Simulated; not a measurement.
PBE exchange is replaced step by step with exact exchange (0 % is PBE, 25 % PBE0; no dispersion term), basis def2-SVP. System: Cu2(O2CCF3)4(NCMe)2 (C₁₂H₆Cu₂F₁₂N₂O₈). The state is a triplet with charge 0. Geometry: PBE-D4/def2-SVP, each spin state at its own.

Geometry of the triplet:

Cartesian coordinates in Å:
```
Cu -0.182 1.393 0.090
N 0.472 3.447 -0.229
C 1.146 3.830 -1.105
C 1.986 4.203 -2.227
Cu -0.739 -1.195 0.027
N -0.890 -3.355 0.273
C -0.208 -4.023 0.949
C 0.692 -4.761 1.814
O 1.490 0.861 1.089
C 1.565 -0.308 1.553
C 2.814 -0.575 2.443
F 2.845 -1.850 2.885
F 3.937 -0.350 1.735
F 2.807 0.240 3.511
O 0.779 -1.280 1.394
O 0.788 0.954 -1.655
C 1.043 -0.239 -1.973
C 1.974 -0.435 -3.206
F 1.299 -1.036 -4.201
F 3.027 -1.203 -2.873
F 2.442 0.745 -3.666
O 0.647 -1.309 -1.438
O -1.215 1.381 1.806
C -1.915 0.376 2.103
C -2.767 0.496 3.401
F -2.910 1.772 3.782
F -3.985 -0.040 3.220
F -2.143 -0.181 4.391
O -2.003 -0.739 1.518
O -1.892 1.564 -0.947
C -2.431 0.543 -1.457
C -3.659 0.848 -2.363
F -4.060 -0.237 -3.037
F -3.351 1.814 -3.250
F -4.680 1.282 -1.596
O -2.128 -0.673 -1.319
H 2.934 4.655 -1.875
H 2.211 3.280 -2.801
H 1.463 4.923 -2.886
H 0.133 -5.253 2.634
H 1.247 -5.530 1.240
H 1.413 -4.037 2.247
```

Single mean-field runs in def2-SVP are fitted with def2-universal-jkfit. A triplet lies near this restricted singlet, and broken spin symmetry wasn't tried.

HOMO and LUMO are taken over both spins.

```json
{"exact exchange (%)": "0", "HOMO (eV)": "-6.05", "LUMO (eV)": "-5.54", "gap (eV)": "0.51", "⟨S²⟩": "2.002", "singlet − triplet (kJ/mol)": "5.6"}
{"exact exchange (%)": "5", "HOMO (eV)": "-6.54", "LUMO (eV)": "-5.39", "gap (eV)": "1.16", "⟨S²⟩": "2.003", "singlet − triplet (kJ/mol)": "28.5"}
{"exact exchange (%)": "10", "HOMO (eV)": "-7.02", "LUMO (eV)": "-5.20", "gap (eV)": "1.82", "⟨S²⟩": "2.003", "singlet − triplet (kJ/mol)": "54.2"}
{"exact exchange (%)": "15", "HOMO (eV)": "-7.48", "LUMO (eV)": "-4.97", "gap (eV)": "2.51", "⟨S²⟩": "2.004", "singlet − triplet (kJ/mol)": "82.8"}
{"exact exchange (%)": "25", "HOMO (eV)": "-8.35", "LUMO (eV)": "-4.37", "gap (eV)": "3.98", "⟨S²⟩": "2.004", "singlet − triplet (kJ/mol)": "149.0"}
{"exact exchange (%)": "35", "HOMO (eV)": "-9.17", "LUMO (eV)": "-3.55", "gap (eV)": "5.62", "⟨S²⟩": "2.005", "singlet − triplet (kJ/mol)": "227.5"}
```

Question: Fit a straight line to the column «singlet − triplet (kJ/mol)» against the share of exact exchange and predict its value at 50 %.

Answer: With x = exact exchange (%) and y = singlet − triplet (kJ/mol): mean x = 15, mean y = 91.27; Σ(x − x̄)(y − ȳ) = 5400, Σ(x − x̄)² = 850; slope b = 6.353, intercept a = ȳ − b·x̄ = -4.025. The residuals of the fitted rows reach 9.6. At x = 50 the line gives -4.025 + (6.353 × 50) = 313.6; the run gave 364.3, 50.7 more than the line.

Run times: 14 timed runs behind this (inputs of 42 atoms) took 6 to 20 s of wall time each (median 9 s), on one NVIDIA H100 GPU, with 2 threads of AMD EPYC 7R13. Launch command: `dft run in.yaml --threads 2 --pin off --events-out ev --progress --plain --max-ram 32768MiB --backend cuda --devices 0, --max-vram 18GiB`. The hosts and some GPUs were shared, so the times are rough. The program was a development build.
